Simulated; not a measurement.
`BBC[SiH3]` + `COCCO` → `OCCO[SiH3]` + `BBCC`  (formal exchange of groups at the Si–C bond)

Gas-phase electronic energies from the program, PBE0-D4/def2-TZVP geometries. CCSD(T)/CBS is the MP2 limit (def2-TZVPP, def2-QZVPP) plus CCSD(T) − MP2 in def2-TZVPP, frozen cores. One conformer a species, not always the lowest.

```json
{"species": "`BBC[SiH3]`", "MP2/def2-TZVPP energy (Eh)": "-381.33126"}
{"species": "`COCCO`", "MP2/def2-TZVPP energy (Eh)": "-269.07609"}
{"species": "`OCCO[SiH3]`", "MP2/def2-TZVPP energy (Eh)": "-520.13414"}
{"species": "`BBCC`", "MP2/def2-TZVPP energy (Eh)": "-130.31420"}
```

**Question.** Work out ΔE.

**Answer.** ΔE = (-520.13414) + (-130.31420) − (-381.33126) − (-269.07609) = -0.04099 Eh = -107.6 kJ/mol. CCSD(T)/CBS gives -106.0 kJ/mol.

Largest T1 diagnostic among the species: 0.012.

From PBE to PBE0 (25 % exact exchange), in def2-TZVPP and without D4, ΔE moves by −4.5 kJ/mol. In def2-TZVPP, CCSD(T) changes the Hartree–Fock value by +13.6 kJ/mol (the triples alone add +2.9 kJ/mol) and MP2 changes it by +9.5 kJ/mol.

Wall times of runs on species here: CCSD(T)/def2-TZVPP single point (4 runs), 14 s to 9.7 min each. They ran on 2 to 4 threads of various AMD EPYC, Arm Neoverse and Intel Xeon processors, plus one NVIDIA H100 GPU for one of the runs. Shared hosts and GPUs; development build.
